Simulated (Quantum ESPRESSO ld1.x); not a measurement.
Task: These are the eigenvalues of the occupied orbitals of an atom or ion with whole-number occupations (eV). All-electron calculation, Dirac Kohn-Sham, PBE, spin-unpolarised, spherical densities, point nucleus. Program: ld1.x of Quantum ESPRESSO 7.5.

1s1/2: -95758.3
2s1/2: -17342.7
2p1/2: -16674.2
2p3/2: -14073.5
3s1/2: -4230.49
3p1/2: -3928.56
3p3/2: -3342.24
3d3/2: -2852.35
3d5/2: -2729.11
4s1/2: -996.163
4p1/2: -863.816
4p3/2: -717.400
4d3/2: -503.376
4d5/2: -476.084
4f5/2: -197.221
4f7/2: -190.728
5s1/2: -185.717
5p1/2: -138.496
5p3/2: -108.689
5d3/2: -41.6999
5d5/2: -37.7883
6s1/2: -19.2368
6p1/2: -8.8527
6p3/2: -5.8904

Which element is it, and in what charge state? The configuration may be excited. Open shells, if any, are shared by 2j + 1.

Result: Z = 85, astatine, charge 0: At in [Hg] 6p5. The list shows which subshells hold electrons but not how many an open one holds; the 1s level, -3519.1 hartree, gives Z - s = 83.9 by -(Z - s)^2/2, which with screening and relativity narrows Z to a few neighbours, and the depths of the outer levels then fix element, charge and occupations together.

The run behind this needed 2.2 s of wall time on one thread (processor not recorded).
